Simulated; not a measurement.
The same ligand exchange along the group B, Al, Ga.

Computed with an electronic-structure code on PBE0-D4/def2-TZVP structures; ΔE is electronic, products minus reactants. CCSD(T)/CBS is the MP2 limit (def2-TZVPP, def2-QZVPP) plus CCSD(T) − MP2 in def2-TZVPP, frozen cores. This one scheme is used for every species. Functionals use def2-TZVPP. For Ga outer-core shells are correlated without core-valence functions, which leaves a few kJ/mol of doubt a bond. Scalar relativity is left out up to krypton. One conformer a species, not always the lowest. Close contacts that the SMILES don't draw, and that count in the energies: S···Ga 2.84 Å in `[CH3][GaH][SiH2]S`.

```csv
reaction,ωB97X-V (kJ/mol),CCSD(T)/CBS(def2) (kJ/mol)
`CB[SiH2]S` + `O[SiH3]` → `[SiH3]O[SiH2]S` + `BC`,-131,-133
`[CH3][AlH][SiH2]S` + `O[SiH3]` → `[SiH3]O[SiH2]S` + `[CH3][AlH2]`,-112,-112
`[CH3][GaH][SiH2]S` + `O[SiH3]` → `[SiH3]O[SiH2]S` + `[CH3][GaH2]`,-108,-101
```

Largest T1 diagnostic: 0.013, for `[CH3][GaH][SiH2]S`.

Wall times of runs on species here: CCSD(T)/def2-QZVPP single point (2 runs), 6.5 s to 6.2 min each. They ran on 2 threads (processor not recorded), plus one NVIDIA H100 GPU for one of the runs. Some shared GPUs; development build.
